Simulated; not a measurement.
Geometry optimisation, DFT LDA, scalar-relativistic, plane waves, PAW.

Input:

```yaml
crystal:
  lattice:
    - [7.67918, 0.0, 0.0]
    - [0.0, 7.67918, 0.0]
    - [0.0, 0.0, 18.254362]
  atoms:
    - { symbol: H, position: [0.409392, 0.0, 0.0547814] }
    - { symbol: H, position: [0.090608, 0.0, 0.0547814] }
    - { symbol: H, position: [0.909392, 0.0, 0.0547814] }
    - { symbol: H, position: [0.590608, 0.0, 0.0547814] }
    - { symbol: H, position: [0.409392, 0.5, 0.0547814] }
    - { symbol: H, position: [0.090608, 0.5, 0.0547814] }
    - { symbol: H, position: [0.909392, 0.5, 0.0547814] }
    - { symbol: H, position: [0.590608, 0.5, 0.0547814] }
    - { symbol: Si, position: [0.25, 0.0, 0.1021948] }
    - { symbol: Si, position: [0.75, 0.0, 0.1021948] }
    - { symbol: Si, position: [0.25, 0.5, 0.1021948] }
    - { symbol: Si, position: [0.75, 0.5, 0.1021948] }
    - { symbol: Si, position: [0.25, 0.25, 0.1765605] }
    - { symbol: Si, position: [0.75, 0.25, 0.1765605] }
    - { symbol: Si, position: [0.25, 0.75, 0.1765605] }
    - { symbol: Si, position: [0.75, 0.75, 0.1765605] }
    - { symbol: Si, position: [0.0, 0.25, 0.2509263] }
    - { symbol: Si, position: [0.5, 0.25, 0.2509263] }
    - { symbol: Si, position: [0.0, 0.75, 0.2509263] }
    - { symbol: Si, position: [0.5, 0.75, 0.2509263] }
    - { symbol: Si, position: [0.0, 0.0, 0.3252921] }
    - { symbol: Si, position: [0.5, 0.0, 0.3252921] }
    - { symbol: Si, position: [0.0, 0.5, 0.3252921] }
    - { symbol: Si, position: [0.5, 0.5, 0.3252921] }
    - { symbol: Si, position: [0.25, 0.0969069, 0.3974666] }
    - { symbol: Si, position: [0.75, 0.0969069, 0.3974666] }
    - { symbol: Si, position: [0.25, 0.4030931, 0.3777453] }
    - { symbol: Si, position: [0.75, 0.4030931, 0.3777453] }
    - { symbol: H, position: [0.25, 0.4689802, 0.4521857] }
    - { symbol: H, position: [0.75, 0.4689802, 0.4521857] }
    - { symbol: Cu, position: [0.7293462, 0.1015156, 0.5338101], spin: 1.0 }
magnetization:
  spin_polarized: true
basis:
  ecutwfc: 420.0
kpoints:
  mp_grid: { grid: [2, 2, 1] }
hamiltonian:
  xc: lda
  pseudopotentials: { kind: paw, paw: { folder: soft_1 } }
scf:
  occupations: { method: fermi_dirac, width: 0.02 }
  lower_state_search: "off"
relax:
  f_tol: 0.03
  max_steps: 60
  adjacent_minimum: "off"
  constraints: [{ sites: [0, 1, 2, 3, 4, 5, 6, 7, 8, 9, 10, 11] }]
output:
  write_density: true
  write_potential: true
  elf: true
  volumetric_format: npy
```

Run as:

```bash
$ dft run input.yaml --threads 4 --pin off --max-ram 10240MiB --backend cpu --events-out ev --progress --plain --runs-dir out
```

Task: Where does it end, and by what steps?

Result: The run converged. Limits of this set-up: coarse k mesh, thin slab, slab without dipole correction, PAW files made for another functional, a typed lattice constant that wasn't relaxed here. After 9 steps the energy has fallen by 1.458 eV; Cu31 moved furthest, 1.15 Å.

```tsv
step	energy less start (eV)	largest force component (eV/Å)	accepted
0	0.0000	1.880	yes
1	-0.9411	1.425	yes
2	-1.2851	0.456	yes
3	-1.3902	0.140	yes
4	-1.4144	0.123	yes
5	-1.4374	0.127	yes
6	-1.4521	0.082	yes
7	-1.4578	0.079	yes
8	-1.4583	0.036	yes
9	-1.4584	0.006	yes
```

```xyz
31
Lattice="7.6792 0.0000 0.0000 0.0000 7.6792 0.0000 0.0000 0.0000 18.2544" Properties=species:S:1:pos:R:3
H 3.144 0.000 1.000
H 0.696 0.000 1.000
H 6.983 0.000 1.000
H 4.535 0.000 1.000
H 3.144 3.840 1.000
H 0.696 3.840 1.000
H 6.983 3.840 1.000
H 4.535 3.840 1.000
Si 1.920 0.000 1.866
Si 5.759 0.000 1.866
Si 1.920 3.840 1.866
Si 5.759 3.840 1.866
Si 1.919 1.917 3.143
Si 5.759 1.924 3.144
Si 1.920 5.757 3.246
Si 5.760 5.757 3.234
Si 0.004 1.917 4.431
Si 3.835 1.917 4.430
Si -0.009 5.738 4.616
Si 3.849 5.738 4.616
Si -0.025 0.059 5.855
Si 3.866 0.060 5.852
Si -0.022 3.740 5.874
Si 3.862 3.740 5.873
Si 1.921 0.811 6.769
Si 5.759 0.703 7.084
Si 1.920 3.140 7.020
Si 5.759 3.107 7.071
H 1.920 3.574 8.458
H 5.758 3.659 8.470
Cu 5.741 -0.125 9.054
```

Whether the end is a true minimum wasn't checked by a vibrational analysis.

The run took 2.6 min on 4 threads of Arm Neoverse V2, with other jobs on the host, peak memory 2.2 GiB.
